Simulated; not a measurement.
Reaction (formal hydrolysis of the As–C bond): `N[CH]([AsH2])[InH2]` + H₂O → `O[AsH2]` + `N[CH2][InH2]`

Program: an electronic-structure code. Geometries: PBE0-D4/def2-TZVP. ΔE: electronic, gas phase. CCSD(T)/CBS adds triple-zeta CCSD(T) − MP2 to the extrapolated MP2 energy (def2 sets, frozen cores). This one scheme is used for every species. Functionals use def2-TZVPP. def2 core potentials past Kr. For As, In outer-core shells are correlated without core-valence functions, which leaves a few kJ/mol of doubt a bond. Scalar relativity is left out up to krypton. One conformer a species, not always the lowest.

Question: Is it downhill or uphill in electronic energy at CCSD(T)/CBS, and by how much? (Estimate.)

Answer: the program gave: Uphill: ΔE = +0.22 eV.

Question: What do these levels give: PBE-D4, r2SCAN0-D4, BHLYP-D4, B2PLYP, revPBE, PBE0, CAM-B3LYP, LC-ωPBE, MP2/def2-SVP, MP2/def2-TZVPP, CCSD(T)/def2-TZVPP, MP2/def2-QZVPP? (Best estimate.)

Answer: The calculation gave: PBE-D4 0.18, r2SCAN0-D4 0.12, BHLYP-D4 0.04, B2PLYP 0.02, revPBE 0.02, PBE0 0.08, CAM-B3LYP -0.10, LC-ωPBE -0.03, MP2/def2-SVP 0.14, MP2/def2-TZVPP 0.22, CCSD(T)/def2-TZVPP 0.15, MP2/def2-QZVPP 0.26 eV.

Largest T1 diagnostic among the species: 0.013.

At CCSD(T), def2-SVP lies −0.12 eV from the extrapolated value and def2-TZVPP −0.08 eV. In def2-TZVPP, CCSD(T) changes the Hartree–Fock value by +0.38 eV (the triples alone add +0.06 eV) and MP2 changes it by +0.45 eV.

Wall times of runs on species here (3 to 11 atoms): PBE-D4/def2-TZVPP single point (4 runs), 0.25 to 2.9 s each; PBE0-D4/def2-TZVP vibrational analysis (4 runs), 0.8 s to 3 min each. They ran on 2 to 4 threads of AMD EPYC 7R13 or Arm Neoverse V1 (where recorded). Some hosts were shared with other jobs. The program was a development build.
